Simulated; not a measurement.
Species: Rh II. Configuration: [Kr] 4d7.5 5d0.5 (fractional occupations, a model configuration). All-electron calculation, scalar-relativistic Kohn-Sham, RPBE, spin-unpolarised, spherical densities, finite nucleus; Fermi nuclear charge, rms radius 4.4945 fm. Program: a radial shooting solver on a logarithmic mesh with Libxc functionals.

Normalised radial functions P(r) = r R(r), r in bohr:

```
   r/bohr * 3p, o 4s, + 5d (the largest magnitude, 1.56, reaches the edge; | marks zero, & curves that meet)
 0.006291                             +* o
  0.01009                             + * o
  0.01617                             +   &
  0.02572                             +  o   *
  0.04123                             &           *
   0.0661                        o    +                *
    0.106                      o      |+           *
   0.1699                        *    |&
   0.2724  *                          |+         o
   0.4367  *                          +  o
   0.6945            o      *       + |
    1.113           o              + *|
    1.785                        o   +*
    2.862                             &  +
    4.588                             &      +
    7.355                             &      +
    11.79                             &  +
    18.75                             &
```

3p: eigenvalue -494.58 eV, 1 radial node at r = 0.153 bohr, <r> = 0.390 bohr, 90 % of the charge inside 0.588 bohr. 4s: eigenvalue -94.204 eV, 3 radial nodes at r = 0.0411, 0.165, 0.465 bohr, <r> = 0.980 bohr, 90 % of the charge inside 1.42 bohr. 5d: eigenvalue -3.379 eV, 2 radial nodes at r = 0.459, 2.00 bohr, <r> = 6.73 bohr, 90 % of the charge inside 9.94 bohr.

Time and hardware: the run behind this took 0.13 s (wall time) on one thread (processor not recorded).
